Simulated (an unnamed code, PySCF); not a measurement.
Molecule: fluoride with 1 H2O, sum formula H2OF, charge -1, multiplicity 1. It need not be the lowest isomer of its formula. 
Structure (B3LYP-D3(BJ)/def2-TZVP (unnamed code) minimum search):
```xyz
4

F     -0.2200    -1.0766     0.5531
O      0.1249     1.0498    -0.5670
H      1.0538     1.1886    -0.3606
H     -0.0725     0.1024    -0.0814
```
Charge -1, spin multiplicity 1.

Property: vertical ionisation energy (to the doublet state of charge +0; each state is the SCF solution reached for its spin), in eV. Correlated levels leave the core frozen unless marked. Open shells are spin-unrestricted. No spin-orbit coupling. No relativistic terms. Anions need diffuse functions: aug- sets have them; def2-D sets add few. CBS(X,Y): correlation extrapolated as X^-3; Hartree-Fock from the larger set. The bracket is a focal-point correction in the basis named.

```
level                                                          program  vertical ionisation energy (eV)
-------------------------------------------------------------  -------  -------------------------------
B3LYP/def2-TZVPD                                               unnamed                             4.60
PBE0/def2-TZVPD                                                unnamed                             4.53
M06-2X/def2-TZVPD                                                PySCF                             4.90
wB97X-V/def2-TZVPD                                             unnamed                             4.75
SCS-MP2/def2-SVPD                                              unnamed                             5.25
SCS-MP2/aug-cc-pVTZ                                            unnamed                             5.29
RI-MP2/CBS(aug-cc-pVTZ,aug-cc-pVQZ)+[CCSD(T)-MP2]/aug-cc-pVTZ  unnamed                              [?]
```

Task: What belongs in the gaps?

Result: 
- RI-MP2/CBS(aug-cc-pVTZ,aug-cc-pVQZ)+[CCSD(T)-MP2]/aug-cc-pVTZ, vertical ionisation energy (eV): 5.06
